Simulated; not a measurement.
Born–Oppenheimer molecular dynamics of C$_{2}$H$_{7}$As (10 atoms, charge 0, multiplicity 1). It starts at the highest image of a converged band. Of that band: Neighbouring images differ by up to 2.1 eV, so the band resolves the path poorly. A vibrational analysis at the climbing image gives one clearly imaginary mode, 1074i cm⁻¹: a first-order saddle point.

Theory: RKS B3LYP/def2-mTZVP.

| Quantity | Value |
| --- | --- |
| ensemble | NVE (velocity Verlet) |
| time step | 0.5 fs |
| steps asked | 200 |
| starting velocities drawn for | 300 K |
| seed | 11805 |

First frame:

```xyz
10
Properties=species:S:1:pos:R:3
C -1.030 0.733 -0.733
As 0.544 -0.419 -0.523
C 0.877 -0.627 1.294
H -1.871 0.295 -0.200
H -1.270 0.830 -1.792
H -0.822 1.723 -0.331
H 1.507 0.503 -1.414
H -0.201 -1.685 0.146
H 1.345 -1.571 1.535
H 1.005 0.167 2.023
```

What does the run give?

The run went to its last step.

```yaml
steps_done: 200
time_covered: 100 fs
mean_temperature_over_the_second_half: 751 K
spread_of_the_potential_energy_over_the_second_half: 27.8 meV per atom
mean_potential_energy_of_the_second_half_above_the_start: -46.6 meV per atom
```

The conserved energy stayed within 0.18 meV per atom of its start (net change -0.077 meV per atom), so the integration is sound. The kinetic energy rose, since the run started high on the potential surface and went downhill. A run of 0.1 ps of so small a system gives no equilibrium averages. The orbitals stay closed-shell, which can raise the energy where a bond breaks towards radicals; this wasn't checked here.

What happens to the structure?

Between its relaxed ends the band would form As2–H8 and break C3–H8. These pairs go: As2–H8 1.61 → 1.50 Å, C3–H8 1.90 → 2.64 Å. In the last frame they stand as after the step (other bonds may differ from the relaxed reactants and products). It ends as one piece, C2H7As. Pairs count as bonded within 1.25 times the sum of covalent radii (0.12 Å more for H–H). Another seed would give other details.

How do temperature and energy run in time?


```json
{"time (fs)": "0.0", "T (K)": "300", "potential energy less start (eV)": "0.000", "conserved less start (meV/atom)": "0.00"}
{"time (fs)": "8.0", "T (K)": "135", "potential energy less start (eV)": "0.172", "conserved less start (meV/atom)": "0.13"}
{"time (fs)": "16.0", "T (K)": "172", "potential energy less start (eV)": "0.134", "conserved less start (meV/atom)": "0.08"}
{"time (fs)": "24.0", "T (K)": "768", "potential energy less start (eV)": "-0.483", "conserved less start (meV/atom)": "0.10"}
{"time (fs)": "32.0", "T (K)": "1326", "potential energy less start (eV)": "-1.061", "conserved less start (meV/atom)": "-0.06"}
{"time (fs)": "40.0", "T (K)": "493", "potential energy less start (eV)": "-0.199", "conserved less start (meV/atom)": "0.13"}
{"time (fs)": "48.0", "T (K)": "1087", "potential energy less start (eV)": "-0.814", "conserved less start (meV/atom)": "-0.02"}
{"time (fs)": "56.0", "T (K)": "412", "potential energy less start (eV)": "-0.115", "conserved less start (meV/atom)": "0.10"}
{"time (fs)": "64.0", "T (K)": "692", "potential energy less start (eV)": "-0.405", "conserved less start (meV/atom)": "0.09"}
{"time (fs)": "72.0", "T (K)": "1334", "potential energy less start (eV)": "-1.069", "conserved less start (meV/atom)": "-0.02"}
{"time (fs)": "80.0", "T (K)": "554", "potential energy less start (eV)": "-0.261", "conserved less start (meV/atom)": "0.17"}
{"time (fs)": "88.0", "T (K)": "845", "potential energy less start (eV)": "-0.563", "conserved less start (meV/atom)": "0.01"}
{"time (fs)": "96.0", "T (K)": "421", "potential energy less start (eV)": "-0.124", "conserved less start (meV/atom)": "0.14"}
```

Run time: 11 min on 2 threads of Intel(R) Xeon(R) Platinum 8259CL CPU @ 2.50GHz (Skylake/Cascade Lake), on a shared host, peak memory 0.22 GiB.
